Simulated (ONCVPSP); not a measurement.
**Building the ONCV potential for ytterbium (Yb) (LDA (Perdew-Wang 92), scalar-relativistic).**

ONCVPSP 4.0.1 was run on this input:

```
# ATOM AND REFERENCE CONFIGURATION
# atsym  z   nc   nv     iexc    psfile
  Yb 70.00    9    4  -001012      upf
#
#   n    l    f
    1    0    2.00
    2    0    2.00
    2    1    6.00
    3    0    2.00
    3    1    6.00
    3    2   10.00
    4    0    2.00
    4    1    6.00
    4    2   10.00
    4    3   14.00
    5    0    2.00
    5    1    6.00
    6    0    1.00
#
# PSEUDOPOTENTIAL AND OPTIMIZATION
# lmax
    3
#
#   l,   rc,      ep,       ncon, nbas, qcut
    0    1.95    0.00    5    9    6.90
    1    0.45    0.00    3    7   16.30
    2    1.90    0.15    3    6    4.70
    3    0.80    0.00    5   10   21.00
#
# LOCAL POTENTIAL
# lloc, lpopt,  rc(5),   dvloc0
    4    5    0.40    6.00
#
# VANDERBILT-KLEINMAN-BYLANDER PROJECTORs
# l, nproj, debl
    0    2    3.40
    1    2    1.70
    2    3    1.20
    3    2    3.00
#
# MODEL CORE CHARGE
# icmod, fcfact, rcfact
    1    0.65    0.00
#
# LOG DERIVATIVE ANALYSIS
# epsh1, epsh2, depsh
   -4.00    5.00    0.02
#
# OUTPUT GRID
# rlmax, drl
    6.00    0.01
#
# TEST CONFIGURATIONS
# ncnf
    4
# nvcnf
#   n    l    f
    4
    4    3   14.00
    5    0    2.00
    5    1    6.00
    6    0    2.00
#
    4
    4    3   14.00
    5    0    2.00
    5    1    6.00
    6    0    0.00
#
    4
    4    3   13.00
    5    0    2.00
    5    1    6.00
    6    0    0.00
#
    5
    4    3   14.00
    5    0    2.00
    5    1    6.00
    6    0    1.50
    5    2    0.50
#
```

Command:

```bash
oncvpsp.x < Yb.dat > Yb.out
```

The program printed (shortened: citation, most of the input echo, consistency checks and plot data are left out):

```
[... start of the log left out ...]

    Fraction of norm inside rc  0.035262
    Optimizing pswf for qcut=  20.99 a_B^-1,  ecut= 220.25 Ha
    Residual kinetic energy error=  2.40D-05 Ha

    Energy error per electron        Cutoff
         Ha          eV             Ha
         0.01000     0.27211      152.34
         0.00100     0.02721      184.07
         0.00010     0.00272      207.25
         0.00001     0.00027      259.46

Construct Vanderbilt / Kleinmman-Bylander projectors

B matrix Hermiticity error, ll=   0
   1   2    2.0196E-04

  Orthonormal projector coefficients  3.6604E+01  2.7135E+00

B matrix Hermiticity error, ll=   1
   1   2    1.6303E-04

  Orthonormal projector coefficients  5.8411E+02  5.8179E+01

B matrix Hermiticity error, ll=   2
   1   2   -6.8675E-05
   1   3    1.0570E-04
   2   3    1.0530E-04

  Orthonormal projector coefficients  1.6930E+01  1.7626E+00  8.6223E-01

B matrix Hermiticity error, ll=   3
   1   2   -6.7477E-04

  Orthonormal projector coefficients -1.8397E+01 -1.7256E+01
oncvpsp: lschvkbb ERROR   2   1 100
```

The run stopped because the bound-state solver with the separable projectors failed.

The run took about 4.2 s on one core of a shared server CPU.
